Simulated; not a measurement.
`[CH3][Ge][O][SiH3]` + H–F → `[CH3][Ge][F]` + silanol at 500 K and 1 bar (ligand exchange at a Ge–O bond).

Isolated molecules relaxed with PBE0-D4/def2-TZVP; ΔE leaves out vibrations. CCSD(T)/CBS is the MP2 limit (def2-TZVPP, def2-QZVPP) plus CCSD(T) − MP2 in def2-TZVPP, frozen cores. This one scheme is used for every species. For Ge outer-core shells are correlated without core-valence functions, which leaves a few kJ/mol of doubt a bond. Scalar relativity is left out up to krypton. One conformer a species, not always the lowest.

```
             species  CCSD(T)/CBS energy (Eh)  H − E (kJ/mol)  S (J/(mol·K))
`[CH3][Ge][O][SiH3]`              -2482.07221           216.5          431.5
                 H–F               -100.39570            39.4          188.7
      `[CH3][Ge][F]`              -2215.78112           126.9          339.2
           `O[SiH3]`               -366.69042           127.5          292.9
```

H − E and S are ideal-gas, rigid-rotor, harmonic terms from PBE0-D4/def2-TZVP, for one conformer and one mirror image of each species. 1 Eh = 2625.50 kJ/mol, R = 8.31446 J/(mol·K).

Q: By hand: ΔE, ΔH, ΔS and ΔG.

A: ΔE = (-2215.78112) + (-366.69042) − (-2482.07221) − (-100.39570) = -0.00363 Eh = -9.5 kJ/mol. Δ(H − E) = 126.9 + 127.5 − 216.5 − 39.4 = -1.5, so ΔH = -11.0 kJ/mol. ΔS = 339.2 + 292.9 − 431.5 − 188.7 = 11.9 J/(mol·K). ΔG = -11.0 − 500 × (11.9)/1000 = -16.9 kJ/mol.

Q: By hand: the equilibrium constant, and the temperature at which ΔG would vanish if ΔH and ΔS stayed fixed.

A: log₁₀ K = −ΔG/(RT ln 10) = 1.8. ΔH and −TΔS have one sign here, so there is no such temperature.

TΔS isn't small against ΔH here. A doubt of 5 kJ/mol in ΔE shifts log₁₀ K by 0.5 here. Other conformers and mirror images would add mixing entropy, several J/(mol·K) or more a flexible species. These are equilibria of isolated gas molecules and say nothing of rates. Largest T1 diagnostic: 0.013 (customary marks: 0.02 for closed shells, 0.045 for open ones).

ΔS is within the doubt of such terms, so its sign, and with it that verdict, could turn.

Wall-clock times of runs on species here (2 to 10 atoms): CCSD(T)/def2-QZVPP single point, 0.75 s on 2 threads; PBE0-D4/def2-TZVPP single point (4 runs), 0.15 to 6.5 s each on 2 threads; CCSD(T)/def2-TZVPP single point (4 runs), 0.25 to 19 s each on 2 threads, plus one NVIDIA H100 GPU for one of the runs; PBE0-D4/def2-TZVP relaxation (4 runs), 0.76 to 70 s each on 2 threads; MP2/def2-QZVPP single point (3 runs), 4.3 to 11 s each on 2 threads, plus one NVIDIA H100 GPU for one of the runs; PBE0-D4/def2-TZVP vibrational analysis (4 runs), 1.2 s to 7.9 min each on 2 threads. The processor wasn't recorded. Some GPUs were shared, and the program was a development build.
